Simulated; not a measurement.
A nudged elastic band was laid between two geometries of C3H11FSi2 (17 atoms, charge 0, multiplicity 1).

These are results of an electronic-structure code, RKS PBE-D4/6-31G*, not measurements.

* movable images: 5
* climbing image: yes
* spring: 5.0 eV/Å²
* optimiser: quadratic models (default)
* start path: through a guess of the saddle point
* force threshold: 0.05 eV/Å
* iteration limit: 60
* end points: relaxed

Image 0:

```xyz
17
Properties=species:S:1:pos:R:3
C -1.307 -1.099 -0.295
C -0.023 -0.680 0.414
C 0.838 -1.876 0.809
F -0.409 -0.022 1.631
Si 0.963 0.680 -0.545
Si -0.242 2.685 -0.375
H -1.885 -1.784 0.352
H -1.079 -1.623 -1.238
H -1.944 -0.229 -0.528
H 1.196 -2.412 -0.086
H 1.715 -1.558 1.396
H 0.247 -2.583 1.421
H 2.322 0.826 0.081
H 1.162 0.273 -1.982
H -1.689 2.440 -0.695
H 0.274 3.720 -1.334
H -0.157 3.242 1.014
```

Image 6:

```xyz
17
Properties=species:S:1:pos:R:3
C -1.266 -1.112 -0.403
C -0.037 -0.690 0.397
C 0.818 -1.881 0.818
F -0.514 -0.070 1.601
Si 0.985 0.708 -0.466
Si -0.265 2.689 -0.329
H -1.870 -1.825 0.186
H -0.969 -1.605 -1.344
H -1.903 -0.247 -0.652
H 0.202 -2.612 1.374
H 1.242 -2.390 -0.064
H 1.650 -1.564 1.468
H 2.298 0.864 0.250
H 1.284 0.334 -1.894
H -1.691 2.423 -0.723
H 0.277 3.749 -1.246
H -0.262 3.229 1.070
```

(1) What changes between the two ends?

(2) Give the energies along the band, and the barrier.

(3) What is the geometry of the highest image?

(4) What are the harmonic wavenumbers there?

The band took 6 iterations and about 2.6 core-minutes.

## Answers

(1) No bond is made or broken. The dihedral Si5–C2–C3–H11 goes from 56 to -65°. The two ends are copies of one structure, up to a mirror image or an exchange of like atoms.

(2) It converged. The highest image is number 3 of 0 to 6, 14.6 kJ/mol above the ends, which have the same energy within 2 meV. A vibrational analysis at the climbing image gives one clearly imaginary mode, 241i cm⁻¹: a first-order saddle point.

| image | path coordinate (Å) | energy (kJ/mol) | dihedral Si5–C2–C3–H11 (°) |
| --- | --- | --- | --- |
| 0 | 0.00 | 0.0 | 56 |
| 1 | 0.67 | 2.6 | 39 |
| 2 | 1.33 | 10.1 | 18 |
| 3 | 2.00 | 14.6 | -4 |
| 4 | 2.62 | 10.4 | -25 |
| 5 | 3.25 | 3.0 | -46 |
| 6 | 3.87 | 0.0 | -65 |

(3) 
```xyz
17
Properties=species:S:1:pos:R:3
C -1.300 -1.076 -0.316
C -0.021 -0.698 0.424
C 0.852 -1.929 0.752
F -0.431 -0.103 1.668
Si 0.971 0.717 -0.436
Si -0.282 2.700 -0.397
H -1.872 -1.812 0.277
H -1.061 -1.532 -1.293
H -1.945 -0.199 -0.490
H 0.423 -2.856 0.335
H 1.890 -1.841 0.387
H 0.895 -2.032 1.848
H 2.265 0.904 0.304
H 1.310 0.314 -1.848
H -1.631 2.478 -1.020
H 0.410 3.790 -1.165
H -0.492 3.173 1.010
```

(4) 241i, 40, 93, 107, 199, 227, 270, 329, 358, 376, 417, 431, 511, 561, 599, 685, 748, 828, 848, 897, 905, 909, 915, 942, 989, 1121, 1160, 1183, 1372, 1387, 1461, 1466, 1475, 1479, 2147, 2168, 2172, 2182, 2197, 2979, 2989, 3054, 3060, 3070, 3082 cm⁻¹.

The run took 80 s on 2 threads of Intel(R) Xeon(R) Platinum 8488C (Sapphire Rapids) (shared host), peak memory 0.21 GiB.
